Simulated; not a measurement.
Reactions of BCl₂I, SMILES `ClB(Cl)I`.

Program: an electronic-structure code. Geometries: PBE0-D4/def2-TZVP. ΔE: electronic, gas phase. CCSD(T)/CBS adds triple-zeta CCSD(T) − MP2 to the extrapolated MP2 energy (def2 sets, frozen cores). This one scheme is used for every species. def2 core potentials past Kr. For I outer-core shells are correlated without core-valence functions, which leaves a few kJ/mol of doubt a bond. One conformer a species, not always the lowest.

Question: Order these by ΔE at CCSD(T)/CBS, lowest first. (Estimate.)
A. `ClB(Cl)I` + H₂O → `OB(Cl)Cl` + HI
B. `ClB(Cl)I` + `CCO` → `CCOB(Cl)Cl` + HI
C. `ClB(Cl)I` + `N=C=O` → `O=C=NB(Cl)Cl` + HI
D. `ClB(Cl)I` + CH₃SH → `CSB(Cl)Cl` + HI

Answer: B (-85.9 kJ/mol), A (-72.4 kJ/mol), C (-40.7 kJ/mol), D (-27.0 kJ/mol).

Largest T1 diagnostic: 0.018, for `N=C=O`.

Wall times of runs on species here: PBE0-D4/def2-TZVP vibrational analysis (9 runs), 0.8 s to 3.8 min each. They ran on 2 to 4 threads of various AMD EPYC, Arm Neoverse and Intel Xeon processors (where recorded). Some shared hosts; development build.
